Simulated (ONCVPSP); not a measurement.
# manganese: ONCV pseudisation with PBE, scalar-relativistic reference atom.

```json
{
  "Element": "manganese",
  "Generator": "ONCVPSP 4.0.1",
  "Type": "optimised norm-conserving Vanderbilt (ONCV)",
  "Functional": "PBE",
  "Relativity": "scalar-relativistic",
  "Frozen core": "[Ar]",
  "Valence charge": "7",
  "Reference configuration": "3d5 (charge +2)",
  "Partial waves": "s scattering state at 0.15 Ha: rc 1.35 bohr, ncon 4, nbas 8, qcut 4.3 1/bohr, 2 projectors, debl 2.4 Ha; p scattering state at 0.28 Ha: rc 1.25 bohr, ncon 3, nbas 6, qcut 7.7 1/bohr, 2 projectors, debl 3.9 Ha; 3d: rc 1.30 bohr, ncon 4, nbas 8, qcut 10.4 1/bohr, 2 projectors, debl 0.6 Ha",
  "Local potential": "polynomial inside 1.10 bohr (lpopt 4, dvloc0 0 Ha)",
  "Core correction": "Teter function, fcfact 2.75, rcfact 1.8"
}
```

All-electron outer shells of the reference configuration (PBE, scalar-relativistic, ld1.x):

```
shell  level (eV)  outermost node (bohr)  outermost maximum (bohr)
   3d      -24.32                      –                      0.76
```

(1) Does this generation succeed?

Results:

(1) No. ONCVPSP 4.0.1 stopped with "optimize: ERROR ps0norm > uunorm, code will stop": the continuity conditions at rc already need more norm inside rc than the all-electron wave has, so norm conservation cannot be met. It happened in the s channel.

The ONCVPSP run behind this lasted 0.35 s of wall time on one thread (processor not recorded).
